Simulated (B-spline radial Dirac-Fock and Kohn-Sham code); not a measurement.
## Nb⁺: photoemission with 332 eV photons

System: the Nb⁺ ion, [Kr] 4d4.

The computed values come from a radial finite-basis atomic code: the independent-particle Dirac-Slater model, thresholds from Dirac-Fock. The asymmetry parameter β is from the dipole term alone. Kinetic energies are from the vacuum level. Open shells are spread statistically over j, without multiplet splitting.

The last column is dσ/dΩ = σ/(4π) · [1 + β P₂(cos θ)] at θ = 90° from the polarisation vector of linearly polarised light.

```csv
subshell,electrons,binding (eV),kinetic (eV),σ (kb),β,dσ/dΩ (kb/sr)
M4 (3d3/2),4,219.6,112.4,1670,0.49,100
M5 (3d5/2),6,216.9,115.1,?,?,?
N1 (4s),2,75.89,256.1,66.3,1.99,≈ 0
N2 (4p1/2),2,48.79,283.2,58.1,1.44,1.30
N3 (4p3/2),4,46.71,285.3,124,1.43,2.82
N4 (4d3/2),1.6,12.55,319.5,38.3,1.11,1.36
N5 (4d5/2),2.4,12.40,319.6,56.4,1.13,1.96
```

Question: What are σ and β for M5 (3d5/2)?

Answer: σ = 2510 kb, the largest of all subshells and 55 % of the total, and β = 0.53, which gives dσ/dΩ = 147 kb/sr.

Run: 9.6 s of CPU time on 1 thread of Neoverse-N1 (shared host), peak memory 0.38 GiB.
